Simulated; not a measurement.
A nudged elastic band was laid between two geometries of ClH3Sn + H4OSi (11 atoms, charge 0, multiplicity 1).

Method: RKS BLYP-D4/def2-SVP.

```yaml
movable_images: 5
climbing_image: yes
spring: 5.0 eV/Å²
optimiser: quadratic models (default)
start_path: through a guess of the saddle point
force_threshold: 0.03 eV/Å
iteration_limit: 60
end_points: relaxed
```

First end point:

```xyz
11
Properties=species:S:1:pos:R:3
Sn -0.222 -0.176 -0.264
H -0.950 -0.556 1.257
Cl 2.070 -0.924 -0.230
H -0.246 1.484 -0.725
H -0.925 -1.169 -1.508
O 1.076 1.463 1.924
Si 2.709 1.926 1.802
H 3.649 0.833 2.212
H 2.909 2.314 0.376
H 2.964 3.116 2.687
H 0.800 1.140 2.802
```

Last end point:

```xyz
11
Properties=species:S:1:pos:R:3
Sn 0.584 0.036 -0.432
H -1.526 1.017 2.832
Cl 2.510 -0.140 -1.836
H -0.579 1.050 -1.203
H 0.115 -1.548 0.066
O 1.229 1.007 1.203
Si 2.739 1.594 1.663
H 3.764 0.497 1.737
H 3.239 2.647 0.716
H 2.569 2.199 3.024
H -0.810 1.091 2.563
```

**Question.** What changes between the two ends?

**Answer.** Bonds broken: Sn1–H2, O6–H11. Bonds formed: Sn1–O6, H2–H11. ClH3Sn + H4OSi becomes ClH5OSiSn + H2.

**Question.** What energy profile does the band end with?

**Answer.** It converged. The highest image is number 3 of 0 to 6, 26.2 kcal/mol above the first end and 27.3 kcal/mol above the last; the last end lies 1.1 kcal/mol below the first. A vibrational analysis at the climbing image gives one clearly imaginary mode, 1189i cm⁻¹: a first-order saddle point. The orbitals stay closed-shell, which can raise the energy where a bond breaks towards radicals; this wasn't checked here.

```json
{"image": "0", "path coordinate (Å)": "0.00", "energy (kcal/mol)": "0.0", "Sn1–H2 (Å)": "1.73", "O6–H11 (Å)": "0.98", "Sn1–O6 (Å)": "3.03"}
{"image": "1", "path coordinate (Å)": "1.51", "energy (kcal/mol)": "0.3", "Sn1–H2 (Å)": "1.73", "O6–H11 (Å)": "0.97", "Sn1–O6 (Å)": "3.03"}
{"image": "2", "path coordinate (Å)": "3.03", "energy (kcal/mol)": "5.3", "Sn1–H2 (Å)": "1.75", "O6–H11 (Å)": "0.98", "Sn1–O6 (Å)": "2.85"}
{"image": "3", "path coordinate (Å)": "4.54", "energy (kcal/mol)": "26.2", "Sn1–H2 (Å)": "2.12", "O6–H11 (Å)": "1.18", "Sn1–O6 (Å)": "2.20"}
{"image": "4", "path coordinate (Å)": "5.43", "energy (kcal/mol)": "4.0", "Sn1–H2 (Å)": "2.71", "O6–H11 (Å)": "1.87", "Sn1–O6 (Å)": "2.03"}
{"image": "5", "path coordinate (Å)": "6.31", "energy (kcal/mol)": "-1.0", "Sn1–H2 (Å)": "3.45", "O6–H11 (Å)": "2.41", "Sn1–O6 (Å)": "2.01"}
{"image": "6", "path coordinate (Å)": "7.20", "energy (kcal/mol)": "-1.1", "Sn1–H2 (Å)": "4.01", "O6–H11 (Å)": "2.45", "Sn1–O6 (Å)": "2.01"}
```

**Question.** What is the geometry of the highest image?

**Answer.** 
```xyz
11
Properties=species:S:1:pos:R:3:forces:R:3
Sn 0.099 0.127 -0.172 0.00 0.00 0.01
H -0.959 0.744 1.553 0.00 0.00 0.00
Cl 2.257 -0.020 -1.293 0.00 0.00 0.00
H -0.819 1.127 -1.236 0.01 0.00 0.00
H -0.246 -1.537 0.133 0.00 0.00 0.00
O 1.143 1.234 1.418 0.00 0.00 0.00
Si 2.749 1.580 1.909 0.00 0.00 0.00
H 3.528 0.314 2.083 0.00 0.00 0.00
H 3.405 2.466 0.900 0.00 0.00 0.00
H 2.633 2.290 3.224 0.00 0.00 0.00
H 0.043 1.126 1.817 0.00 0.00 0.00
```

**Question.** What are the harmonic wavenumbers there?

**Answer.** 1189i, 38, 84, 108, 143, 209, 314, 355, 412, 592, 611, 675, 691, 721, 784, 858, 925, 931, 967, 1124, 1502, 1705, 1818, 1867, 2164, 2178, 2193 cm⁻¹.

Time of the run: 2 min on 4 threads of Arm Neoverse V2, on a shared host, peak memory 0.16 GiB.
